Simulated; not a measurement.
Trend from Hf to Rn: ionisation energy by Delta-SCF between NIST ground configurations, and size. All-electron calculation, scalar-relativistic Kohn-Sham, BLYP, spin-polarised, spherical densities, finite nucleus; open shells are filled with parallel spins first (spin-orbit coupling, left out, can overturn this in heavy ions); Fermi nuclear charge, rms radius of each element as measured or else 0.836 A^(1/3) + 0.57 fm. Program: a radial shooting solver on a logarithmic mesh with Libxc functionals.

species       configuration  configuration of the ion  IE (eV)  NIST (eV)  kind  outermost  <r> outermost (bohr)  r at 0.001 e/bohr^3 (bohr)
Hf        [Xe] 4f14 5d2 6s2         [Xe] 4f14 5d1 6s2    6.680      6.825  exp.         6s                  3.52                        4.98
Ta        [Xe] 4f14 5d3 6s2         [Xe] 4f14 5d3 6s1    7.615      7.550  exp.         6s                  3.41                        4.88
W         [Xe] 4f14 5d4 6s2         [Xe] 4f14 5d4 6s1    7.856      7.864  exp.         6s                  3.32                        4.79
Re        [Xe] 4f14 5d5 6s2         [Xe] 4f14 5d5 6s1    8.067      7.834  exp.         6s                  3.23                        4.70
Os        [Xe] 4f14 5d6 6s2         [Xe] 4f14 5d6 6s1    8.661      8.438  exp.         6s                  3.10                        4.62
Ir        [Xe] 4f14 5d7 6s2         [Xe] 4f14 5d7 6s1    9.186      8.967  exp.         6s                  2.98                        4.54
Pt        [Xe] 4f14 5d9 6s1             [Xe] 4f14 5d9    9.481      8.959  exp.         6s                  2.91                        4.36
Au       [Xe] 4f14 5d10 6s1            [Xe] 4f14 5d10    9.593      9.226  exp.         6s                  2.86                        4.29
Hg                     [Hg]        [Xe] 4f14 5d10 6s1   10.526     10.438  exp.         6s                  2.71                        4.33
Tl                 [Hg] 6p1                      [Hg]    5.285      6.108  exp.         6p                  3.82                        4.60
Pb                 [Hg] 6p2                  [Hg] 6p1    6.822      7.417  exp.         6p                  3.34                        4.75
Bi                 [Hg] 6p3                  [Hg] 6p2    8.268      7.286  exp.         6p                  3.03                        4.76
Po                 [Hg] 6p4                  [Hg] 6p3    8.323      8.418  exp.         6p                  2.88                        4.74
At                 [Hg] 6p5                  [Hg] 6p4    9.888      9.318  exp.         6p                  2.66                        4.68
Rn                     [Rn]                  [Hg] 6p5   11.434     10.749  exp.         6p                  2.49                        4.59

Reference values: NIST Atomic Spectra Database (exp. = measured, semi-emp. = semi-empirical, theory = theoretical value adopted there). Open shells are spherical and high-spin; term and fine-structure splittings are not resolved. Spin-orbit splitting is averaged out at the scalar-relativistic level.

Cost: 30 timed runs behind this took 0.27 to 0.3 s of wall time each (median 0.28 s), on one thread (processor not recorded).
